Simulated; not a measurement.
Species: Cr IV. Configuration: [Ar] 3d3. Method: scalar-relativistic Kohn-Sham, LDA (Slater exchange, Perdew-Zunger correlation), spin-polarised, spherical densities, finite nucleus; open shells are filled with parallel spins first; Fermi nuclear charge, rms radius 3.6452 fm; computed with a radial shooting solver on a logarithmic mesh with Libxc functionals.

Local quantities along the radius. ELF = 1/(1 + alpha^2) is the electron localisation function; alpha = (tau - tau_W)/tau_unif compares the Pauli kinetic energy density with that of the uniform gas (summed over spins). tau is taken from the large components.

```
   r/bohr * ELF (the largest magnitude, 1, reaches the edge; | marks zero)
 0.003104 |                                                      *
 0.003528 |                                                      *
 0.004009 |                                                      *
 0.004593 |                                                      *
 0.005221 |                                                      *
 0.005934 |                                                      *
 0.006744 |                                                      *
 0.007726 |                                                      *
 0.008781 |                                                      *
 0.009981 |                                                      *
  0.01134 |                                                      *
    0.013 |                                                      *
  0.01477 |                                                      *
  0.01679 |                                                      *
  0.01908 |                                                      *
  0.02186 |                                                      *
  0.02484 |                                                      *
  0.02824 |                                                      *
  0.03209 |                                                     *
  0.03677 |                                                     *
  0.04179 |                                                    *
   0.0475 |                                                  *
  0.05398 |                                               *
  0.06185 |                                        *
  0.07029 |                               *
  0.07989 |                     *
   0.0908 |                *
    0.104 |              *
   0.1182 |                 *
   0.1344 |                       *
   0.1527 |                               *
    0.175 |                                      *
   0.1989 |                                           *
    0.226 |                                             *
   0.2569 |                                             *
   0.2943 |                                         *
   0.3345 |                                *
   0.3802 |                  *
   0.4321 |         *
    0.495 |        *
   0.5626 |               *
   0.6395 |                             *
   0.7268 |                                       *
   0.8327 |                                           *
   0.9464 |                                            *
    1.076 |                                          *
    1.222 |                                      *
    1.401 |                              *
    1.592 |                     *
    1.809 |           *
    2.056 |     *
    2.356 | *
    2.677 |*
    3.043 *
    3.459 *
    3.963 *
    4.504 *
    5.119 *
```

On this mesh the ELF has minima near r = 0.10, 0.50 bohr, which separate the shells, and maxima near 0.23 (0.83), 0.95 (0.81).

Self-consistent cycle (total energy in hartree, residual of the potential): 1: -1043.878445, 6e+00; 2: -1045.749950, 3e+00; 3: -1046.539268, 2e-01; 4: -1046.547641, 2e-01; 5: -1046.552959, 1e-02; 6: -1046.553001, 2e-03; 7: -1046.553004, 5e-04; 8: -1046.553004, 3e-05; 9: -1046.553004, 2e-05; 10: -1046.553004, 8e-07; 11: -1046.553004, 1e-06; 12: -1046.553004, 5e-09.

Timing: the calculation behind this took 0.12 s of wall time on one thread of Arm Neoverse V2. The host was shared with other jobs.
